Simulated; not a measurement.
Series B-XY, Y = fluoro, computed as singlets and as triplets. Gas-phase values, no solvent. All species are anions, and the triplets need not be bound against electron loss: one that lies above the neutral radical plus a free electron keeps its extra electron only because the basis is finite, so its energy depends on the diffuse functions used. One relaxed conformer stands for each flexible species; it need not be the lowest. Strings in code marks are SMILES.

Quantity: adiabatic spin-state energy, in eV. For a triplet the (2e,2o) space is a single restricted open-shell determinant. The restricted reference of `F[B-]F`, `F[B-]Cl`, `N[B-]F`, `F[B-]S` and `F[B-][AlH2]` is unstable towards unrestricted orbitals.

A: `N[B-]F`: multiplicity 3 minus multiplicity 1
B: `F[B-]S`: multiplicity 3 minus multiplicity 1
C: `F[B-]Cl`: multiplicity 3 minus multiplicity 1
D: `F[B-][AlH2]`: multiplicity 3 minus multiplicity 1
E: `F[B-]F`: multiplicity 3 minus multiplicity 1

Task: Put the candidates in order of adiabatic spin-state energy, lowest first, for frozen-core fic-MRCISD+Q@CASSCF(2e,2o)/aug-cc-pVTZ // B3LYP-D3(BJ)/def2-TZVPD.

Result: D (0.336 eV), A (0.78 eV), B (1.43 eV), C (1.76 eV), E (2.01 eV)
